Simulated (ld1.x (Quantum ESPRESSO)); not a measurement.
# Building the TM potential for Sn (Z = 50) (BLYP, scalar-relativistic).

ld1.x (Quantum ESPRESSO) 7.5 was run on this input:

```
&input
   title='Sn', zed=50., rel=1, dft='BLYP', iswitch=3,
   config='[Kr] 4d10 4f-2 5s2 5p2',
   nld=4, rlderiv=1.60, eminld=-12.0, emaxld=5.0, deld=0.04
 /
 &inputp
   pseudotype=2, tm=.true., lloc=-1, rcloc=0.45,
   nlcc=.false.,
   file_pseudopw='Sn.UPF', file_wfcaegen='ae.wfc', file_wfcncgen='nc.wfc', file_beta='beta', file_chi='chi'
 /
4
4S  1  0   2.00   0.00  1.20  1.20  0.0
4P  2  1   6.00   0.00  0.35  0.35  0.0
4D  3  2  10.00   0.00  1.35  1.35  0.0
4F  4  3  -2.00   0.30  1.45  1.45  0.0
 &test
   configts(1)='4s2 4p6 4d10 5s2 5p2'
 /
```

Command:

```bash
ld1.x < Sn.in > Sn.out
```

The program printed (shortened: banner, matrices, multipoles, cross overlaps and the repeated all-electron block are left out):

```
[... start of the log left out ...]
     Warning: convergence not achieved
     Computing logarithmic derivative in   1.59879
     Computing the partial wave expansion
     R is outside the sphere for l=    0 j= 0.00
     R is outside the sphere for l=    1 j= 0.00
     R is outside the sphere for l=    2 j= 0.00
     R is outside the sphere for l=    3 j= 0.00

     ---------------------- Testing the pseudopotential ----------------------

     Sn
     scalar relativistic calculation

     atomic number is 50.00   valence charge is 22.00
     dft =BLYP   lsd =0 sic =0 latt =0  beta=0.20 tr2=1.0E-14
     mesh =1243 r(mesh) = 100.78374 xmin = -7.00 dx = 0.01250

     n l     nl             e AE (Ry)        e PS (Ry)    De AE-PS (Ry)
     1 0     4S   1( 2.00)       -9.82357       -1.14936       -8.67421  !
     2 1     4P   1( 6.00)       -6.57278       -6.57278        0.00000
     3 2     4D   1(10.00)       -1.88239       -0.09392       -1.78847  !
     2 0     5S   1( 2.00)       -0.76946       -0.02078       -0.74869  !
     3 1     5P   1( 2.00)       -0.26379       -0.00000       -0.26379  !

     eps = 2.4E+06  iter =201

     Etot =  -12355.669082 Ry,   -6177.834541 Ha, -168107.441858 eV
     Etotps =   -43.462991 Ry,     -21.731496 Ha,    -591.344121 eV

     Ekin =     -23.539690 Ry,     -11.769845 Ha,    -320.273799 eV
     Encl =     -20.677874 Ry,     -10.338937 Ha,    -281.336806 eV
     Ehrt =       0.865963 Ry,       0.432981 Ha,      11.782023 eV
     Ecxc =      -0.493871 Ry,      -0.246936 Ha,      -6.719463 eV
     Epseu=       0.382481 Ry,       0.191241 Ha,       5.203924 eV

     ---------------------- End of pseudopotential test ----------------------
```

The run took about 3 s on one core of a shared server CPU.
